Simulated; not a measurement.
Cd III, configuration [Ar] 3d10 4s2 4p5.5 4d10 5s0.5 (fractional occupations, a model configuration).

Method: scalar-relativistic Kohn-Sham, BLYP, spin-polarised, spherical densities, finite nucleus; open shells are filled with parallel spins first (spin-orbit coupling, left out, can overturn this in heavy ions); Fermi nuclear charge, rms radius 4.6087 fm; computed with a radial shooting solver on a logarithmic mesh with Libxc functionals.

Energy parts (Ry):
part                        energy
total                 -11185.90600
kinetic                11639.82942
electron-nucleus      -26969.30665
Hartree                 4451.99098
exchange-correlation    -308.41976

Orbitals (lengths in bohr, moments of r in powers of bohr; r(max) is where P^2 peaks):
| orbital | occ. | eigenvalue (Ry) | r(max) |
|---|---|---|---|
| 1s up | 1 | -1951.576 | 0.01968 |
| 1s down | 1 | -1951.566 | 0.01968 |
| 2s up | 1 | -291.1722 | 0.1112 |
| 2s down | 1 | -291.1657 | 0.1112 |
| 2p up | 3 | -261.4814 | 0.08896 |
| 2p down | 3 | -261.4717 | 0.08897 |
| 3s up | 1 | -55.61956 | 0.3239 |
| 3s down | 1 | -55.60896 | 0.3239 |
| 3p up | 3 | -45.87935 | 0.3171 |
| 3p down | 3 | -45.86752 | 0.3171 |
| 3d up | 5 | -30.62191 | 0.2657 |
| 3d down | 5 | -30.60988 | 0.2657 |
| 4s up | 1 | -9.43276 | 0.7940 |
| 4s down | 1 | -9.38692 | 0.7941 |
| 4p up | 3 | -6.55670 | 0.8430 |
| 4p down | 2.5 | -6.51288 | 0.8434 |
| 4d up | 5 | -2.43808 | 0.9705 |
| 4d down | 5 | -2.39911 | 0.9718 |
| 5s up | 0.5 | -1.66906 | 2.124 |
| 5s down | 0 | -1.63655 | 2.127 |

The highest occupied level is 5s up at -22.709 eV. Summed over all electrons, <r^2> = 31.48 bohr^2, which gives a Langevin (diamagnetic) susceptibility term of -24.9 x 10^-6 cm^3/mol. The density falls to 0.001 e/bohr^3 at r = 3.46 bohr.

Time and hardware: the run behind this took 0.3 s (wall time) on one thread (processor not recorded).
